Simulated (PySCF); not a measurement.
PySCF job for CH7FO2Si2, SMILES CO[Si@H](F)O[SiH3], PBE/def2-TZVP. Geometry optimised at r2SCAN-D4/def2-SVP. The structure was generated by enumeration; whether it is a known compound was not checked. Other conformers were not sampled.

```python
import numpy as np
from pyscf import gto, scf, dft, lo
from pyscf.data import radii
from pyscf.prop.polarizability import rks as pol

mol = gto.M(
    atom='''
    C     2.21568765    0.50979965   -1.10759486
    O     1.88144326    0.47525065    0.26737469
    Si    0.46882599   -0.06633223    0.89000592
    F     0.36159543   -1.67768904    0.72347791
    O    -0.80748592    0.56348774    0.07088812
    Si   -2.22528980    0.18328348   -0.71789380
    H     1.42976717    1.00915116   -1.70124585
    H     2.36915971   -0.50752078   -1.50800568
    H     3.15262760    1.07419918   -1.22265041
    H     0.44492505    0.27520209    2.31891331
    H    -3.09880745   -0.65350150    0.15509458
    H    -2.92022305    1.45716366   -1.04762197
    H    -1.92709915   -0.56151504   -1.97588849
    ''',
    basis='def2-TZVP',
    charge=0,
    spin=0,
    max_memory=1600,
    verbose=4,
)
mf = dft.RKS(mol, xc='pbe').density_fit(auxbasis='def2-universal-jkfit')
mf.grids.level = 3
mf.conv_tol = 1e-10
mf.max_cycle = 100
mf.kernel()
mf.analyze()

# [left out here: the lines that compute and print the populations, bond orders and multipoles]
```

Output:

```
[...]
MO #207 energy= 6.02395398152925   occ= 0
MO #208 energy= 6.03422205755933   occ= 0
MO #209 energy= 6.11073114668377   occ= 0
MO #210 energy= 6.25722022141057   occ= 0
MO #211 energy= 6.26675830170956   occ= 0
MO #212 energy= 6.29594929406007   occ= 0
MO #213 energy= 6.38354674089391   occ= 0
MO #214 energy= 6.4011682661535    occ= 0
MO #215 energy= 6.44914801782865   occ= 0
MO #216 energy= 6.54907784842669   occ= 0
MO #217 energy= 6.55832352348309   occ= 0
MO #218 energy= 6.62579308179289   occ= 0
MO #219 energy= 6.67632231705939   occ= 0
MO #220 energy= 6.73454134767761   occ= 0
MO #221 energy= 6.73834044716451   occ= 0
MO #222 energy= 6.75855329969149   occ= 0
MO #223 energy= 6.78502669855444   occ= 0
MO #224 energy= 6.80318830398452   occ= 0
MO #225 energy= 6.80784441594246   occ= 0
MO #226 energy= 6.86893978478147   occ= 0
MO #227 energy= 6.94411668879088   occ= 0
MO #228 energy= 7.04736683317141   occ= 0
MO #229 energy= 7.12998203563384   occ= 0
MO #230 energy= 8.17291976631964   occ= 0
MO #231 energy= 8.1862294600049    occ= 0
MO #232 energy= 8.42349549567139   occ= 0
MO #233 energy= 8.44984905655252   occ= 0
MO #234 energy= 8.61218150365313   occ= 0
MO #235 energy= 10.9237115437754   occ= 0
MO #236 energy= 11.5537722279923   occ= 0
MO #237 energy= 22.0146747776715   occ= 0
MO #238 energy= 43.2464524794348   occ= 0
MO #239 energy= 43.3750286354424   occ= 0
MO #240 energy= 56.4710889126507   occ= 0
 ** Mulliken pop on meta-lowdin orthogonal AOs  **
 ** Mulliken pop  **
pop of  0 C 1s            1.99985
pop of  0 C 2s            1.02252
pop of  0 C 3s            0.00324
pop of  0 C 4s            0.00122
pop of  0 C 5s            0.00009
pop of  0 C 2px           1.13333
pop of  0 C 2py           1.15021
pop of  0 C 2pz           0.79828
pop of  0 C 3px           0.00289
pop of  0 C 3py           0.00322
pop of  0 C 3pz           0.00604
pop of  0 C 4px           0.00051
pop of  0 C 4py           0.00038
pop of  0 C 4pz           0.00056
pop of  0 C 3dxy          0.00117
pop of  0 C 3dyz          0.00254
pop of  0 C 3dz^2         0.00220
pop of  0 C 3dxz          0.00230
pop of  0 C 3dx2-y2       0.00127
pop of  0 C 4dxy          0.00020
pop of  0 C 4dyz          0.00005
pop of  0 C 4dz^2         0.00018
pop of  0 C 4dxz          0.00011
pop of  0 C 4dx2-y2       0.00018
pop of  0 C 4f-3          0.00082
pop of  0 C 4f-2          0.00022
pop of  0 C 4f-1          0.00003
pop of  0 C 4f+0          0.00064
pop of  0 C 4f+1          0.00035
pop of  0 C 4f+2          0.00007
pop of  0 C 4f+3          0.00003
pop of  1 O 1s            1.99993
pop of  1 O 2s            1.60919
pop of  1 O 3s            0.00297
pop of  1 O 4s            0.00103
pop of  1 O 5s            0.00012
pop of  1 O 2px           1.70047
pop of  1 O 2py           1.81454
pop of  1 O 2pz           1.42446
pop of  1 O 3px           0.00394
pop of  1 O 3py           0.00465
pop of  1 O 3pz           0.00361
pop of  1 O 4px           0.00149
pop of  1 O 4py           0.00059
pop of  1 O 4pz           0.00024
pop of  1 O 3dxy          0.00283
pop of  1 O 3dyz          0.00058
pop of  1 O 3dz^2         0.00247
pop of  1 O 3dxz          0.00161
pop of  1 O 3dx2-y2       0.00275
pop of  1 O 4dxy          0.00046
pop of  1 O 4dyz          0.00005
pop of  1 O 4dz^2         0.00016
pop of  1 O 4dxz          0.00019
pop of  1 O 4dx2-y2       0.00046
pop of  1 O 4f-3          0.00017
pop of  1 O 4f-2          0.00016
pop of  1 O 4f-1          0.00007
pop of  1 O 4f+0          0.00027
pop of  1 O 4f+1          0.00022
pop of  1 O 4f+2          0.00018
pop of  1 O 4f+3          0.00014
pop of  2 Si 1s           1.99998
pop of  2 Si 2s           1.99957
pop of  2 Si 3s           0.84133
pop of  2 Si 4s           0.00810
pop of  2 Si 5s           0.00062
pop of  2 Si 2px          1.99980
pop of  2 Si 2py          1.99980
pop of  2 Si 2pz          1.99981
pop of  2 Si 3px          0.48032
pop of  2 Si 3py          0.45574
pop of  2 Si 3pz          0.71912
pop of  2 Si 4px          0.01059
pop of  2 Si 4py          0.01417
pop of  2 Si 4pz          0.01138
pop of  2 Si 5px          0.00300
pop of  2 Si 5py          0.00256
pop of  2 Si 5pz          0.00110
pop of  2 Si 6px          0.00031
pop of  2 Si 6py          0.00023
pop of  2 Si 6pz          0.00015
pop of  2 Si 3dxy         0.01600
pop of  2 Si 3dyz         0.01430
pop of  2 Si 3dz^2        0.01487
pop of  2 Si 3dxz         0.01117
pop of  2 Si 3dx2-y2      0.01354
pop of  2 Si 4dxy         0.00385
pop of  2 Si 4dyz         0.00202
pop of  2 Si 4dz^2        0.00484
pop of  2 Si 4dxz         0.00223
pop of  2 Si 4dx2-y2      0.00537
pop of  2 Si 4f-3         0.00082
pop of  2 Si 4f-2         0.00017
pop of  2 Si 4f-1         0.00054
pop of  2 Si 4f+0         0.00088
pop of  2 Si 4f+1         0.00065
pop of  2 Si 4f+2         0.00062
pop of  2 Si 4f+3         0.00177
pop of  3 F 1s            1.99995
pop of  3 F 2s            1.85104
pop of  3 F 3s            0.00298
pop of  3 F 4s            0.00049
pop of  3 F 5s            0.00008
pop of  3 F 2px           1.91441
pop of  3 F 2py           1.78768
pop of  3 F 2pz           1.91724
pop of  3 F 3px           0.00152
pop of  3 F 3py           0.00054
pop of  3 F 3pz           0.00256
pop of  3 F 4px           0.00015
pop of  3 F 4py           0.00131
pop of  3 F 4pz           0.00012
pop of  3 F 3dxy          0.00187
pop of  3 F 3dyz          0.00185
pop of  3 F 3dz^2         0.00111
pop of  3 F 3dxz          0.00004
pop of  3 F 3dx2-y2       0.00329
pop of  3 F 4dxy          0.00032
pop of  3 F 4dyz          0.00032
pop of  3 F 4dz^2         0.00022
pop of  3 F 4dxz          0.00001
pop of  3 F 4dx2-y2       0.00063
pop of  3 F 4f-3          0.00010
pop of  3 F 4f-2          0.00000
pop of  3 F 4f-1          0.00006
pop of  3 F 4f+0          0.00002
pop of  3 F 4f+1          0.00000
pop of  3 F 4f+2          0.00004
pop of  3 F 4f+3          0.00006
pop of  4 O 1s            1.99993
pop of  4 O 2s            1.61881
pop of  4 O 3s            0.00180
pop of  4 O 4s            0.00102
pop of  4 O 5s            0.00014
pop of  4 O 2px           1.61218
pop of  4 O 2py           1.79711
pop of  4 O 2pz           1.74420
pop of  4 O 3px           0.00232
pop of  4 O 3py           0.00441
pop of  4 O 3pz           0.00452
pop of  4 O 4px           0.00212
pop of  4 O 4py           0.00083
pop of  4 O 4pz           0.00106
pop of  4 O 3dxy          0.00179
pop of  4 O 3dyz          0.00133
pop of  4 O 3dz^2         0.00062
pop of  4 O 3dxz          0.00173
pop of  4 O 3dx2-y2       0.00173
pop of  4 O 4dxy          0.00026
pop of  4 O 4dyz          0.00020
pop of  4 O 4dz^2         0.00015
pop of  4 O 4dxz          0.00029
pop of  4 O 4dx2-y2       0.00028
pop of  4 O 4f-3          0.00024
pop of  4 O 4f-2          0.00030
pop of  4 O 4f-1          0.00001
pop of  4 O 4f+0          0.00019
pop of  4 O 4f+1          0.00038
pop of  4 O 4f+2          0.00040
pop of  4 O 4f+3          0.00020
pop of  5 Si 1s           1.99998
pop of  5 Si 2s           1.99955
pop of  5 Si 3s           1.04991
pop of  5 Si 4s           0.00484
pop of  5 Si 5s           0.00035
pop of  5 Si 2px          1.99978
pop of  5 Si 2py          1.99979
pop of  5 Si 2pz          1.99979
pop of  5 Si 3px          0.56798
pop of  5 Si 3py          0.83166
pop of  5 Si 3pz          0.76431
pop of  5 Si 4px          0.00912
pop of  5 Si 4py          0.01102
pop of  5 Si 4pz          0.00985
pop of  5 Si 5px          0.00158
pop of  5 Si 5py          0.00068
pop of  5 Si 5pz          0.00085
pop of  5 Si 6px          0.00017
pop of  5 Si 6py          0.00008
pop of  5 Si 6pz          0.00010
pop of  5 Si 3dxy         0.01122
pop of  5 Si 3dyz         0.00783
pop of  5 Si 3dz^2        0.00895
pop of  5 Si 3dxz         0.00836
pop of  5 Si 3dx2-y2      0.00671
pop of  5 Si 4dxy         0.00245
pop of  5 Si 4dyz         0.00199
pop of  5 Si 4dz^2        0.00127
pop of  5 Si 4dxz         0.00176
pop of  5 Si 4dx2-y2      0.00096
pop of  5 Si 4f-3         0.00017
pop of  5 Si 4f-2         0.00066
pop of  5 Si 4f-1         0.00047
pop of  5 Si 4f+0         0.00027
pop of  5 Si 4f+1         0.00015
pop of  5 Si 4f+2         0.00039
pop of  5 Si 4f+3         0.00042
pop of  6 H 1s            0.88192
pop of  6 H 2s            0.00455
pop of  6 H 3s            0.00273
pop of  6 H 2px           0.00048
pop of  6 H 2py           0.00025
pop of  6 H 2pz           0.00032
pop of  7 H 1s            0.87774
pop of  7 H 2s            0.00457
pop of  7 H 3s            0.00274
pop of  7 H 2px           0.00011
pop of  7 H 2py           0.00070
pop of  7 H 2pz           0.00022
pop of  8 H 1s            0.86302
pop of  8 H 2s            0.00483
pop of  8 H 3s            0.00276
pop of  8 H 2px           0.00053
pop of  8 H 2py           0.00024
pop of  8 H 2pz           0.00010
pop of  9 H 1s            1.10149
pop of  9 H 2s            0.00494
pop of  9 H 3s            0.00119
pop of  9 H 2px           0.00026
pop of  9 H 2py           0.00053
pop of  9 H 2pz           0.00502
pop of  10 H 1s           1.08875
pop of  10 H 2s           0.00362
pop of  10 H 3s           0.00095
pop of  10 H 2px          0.00123
pop of  10 H 2py          0.00126
pop of  10 H 2pz          0.00166
pop of  11 H 1s           1.08228
pop of  11 H 2s           0.00365
pop of  11 H 3s           0.00074
pop of  11 H 2px          0.00080
pop of  11 H 2py          0.00310
pop of  11 H 2pz          0.00020
pop of  12 H 1s           1.08990
pop of  12 H 2s           0.00348
pop of  12 H 3s           0.00097
pop of  12 H 2px          0.00044
pop of  12 H 2py          0.00101
pop of  12 H 2pz          0.00270
 [note: PySCF takes these on meta-Lowdin orbitals]
 ** Mulliken atomic charges  **
charge of    0C =     -0.13470
charge of    1O =     -0.57997
charge of    2Si =      1.35866
charge of    3F =     -0.49004
charge of    4O =     -0.80055
charge of    5Si =      0.69458
charge of    6H =      0.10975
charge of    7H =      0.11393
charge of    8H =      0.12852
charge of    9H =     -0.11344
charge of   10H =     -0.09748
charge of   11H =     -0.09076
charge of   12H =     -0.09850
Dipole moment(X, Y, Z, Debye): -0.13139,  0.75901, -1.07663
Mulliken charges [-0.2179 -0.2844  0.5887 -0.29   -0.3109  0.2568  0.1216  0.1264  0.1319
 -0.038  -0.0269 -0.0267 -0.0306] spin [0. 0. 0. 0. 0. 0. 0. 0. 0. 0. 0. 0. 0.]
lowdin charges [-0.3626  0.0992 -0.0987  0.015   0.0221  0.1471  0.1083  0.1103  0.1135
 -0.034  -0.0397 -0.0396 -0.0409] spin [0. 0. 0. 0. 0. 0. 0. 0. 0. 0. 0. 0. 0.]
meta_lowdin charges [-0.1347 -0.58    1.3587 -0.49   -0.8006  0.6946  0.1097  0.1139  0.1285
 -0.1134 -0.0975 -0.0908 -0.0985] spin [0. 0. 0. 0. 0. 0. 0. 0. 0. 0. 0. 0. 0.]
IAO charges [-0.2184 -0.6156  1.4903 -0.5228 -0.8551  0.8226  0.1366  0.1417  0.1587
 -0.1519 -0.1306 -0.1233 -0.1321] spin [0. 0. 0. 0. 0. 0. 0. 0. 0. 0. 0. 0. 0.]
bond order C1-O2: Mayer 0.959, Wiberg (Lowdin) 1.505
bond order C1-Si3: Mayer 0.050, Wiberg (Lowdin) 0.202
bond order O2-Si3: Mayer 1.277, Wiberg (Lowdin) 1.619
bond order Si3-F4: Mayer 1.139, Wiberg (Lowdin) 1.703
bond order Si3-O5: Mayer 1.184, Wiberg (Lowdin) 1.586
bond order Si3-Si6: Mayer 0.068, Wiberg (Lowdin) 0.200
bond order O5-Si6: Mayer 1.139, Wiberg (Lowdin) 1.571
bond order C1-H7: Mayer 0.963, Wiberg (Lowdin) 0.935
bond order C1-H8: Mayer 0.964, Wiberg (Lowdin) 0.938
bond order C1-H9: Mayer 0.965, Wiberg (Lowdin) 0.939
bond order Si3-H10: Mayer 0.942, Wiberg (Lowdin) 0.908
bond order Si6-H11: Mayer 0.938, Wiberg (Lowdin) 0.967
bond order Si6-H12: Mayer 0.941, Wiberg (Lowdin) 0.969
bond order Si6-H13: Mayer 0.935, Wiberg (Lowdin) 0.966
dipole / D [-0.1314  0.759  -1.0766] traceless quadrupole (Buckingham) / D A [[ 2.6199  0.8101 -3.5891]
 [ 0.8101 -5.3708  0.0983]
 [-3.5891  0.0983  2.7509]]
ESP charges [-0.2491 -0.2706  0.5708 -0.2369 -0.2735  0.2689  0.1197  0.1347  0.1311
 -0.057  -0.0435 -0.0483 -0.0465]
Isotropic polarizability 68.7786598133
Polarizability anisotropy 12.8336929134
```

Self-consistency was reached. Polarizabilities are in bohr³. The printed anisotropy uses only the diagonal elements of the tensor in this frame; the rotationally invariant value, which includes the off-diagonal elements, is slightly larger.

Cost: very roughly 2.3 core-minutes.
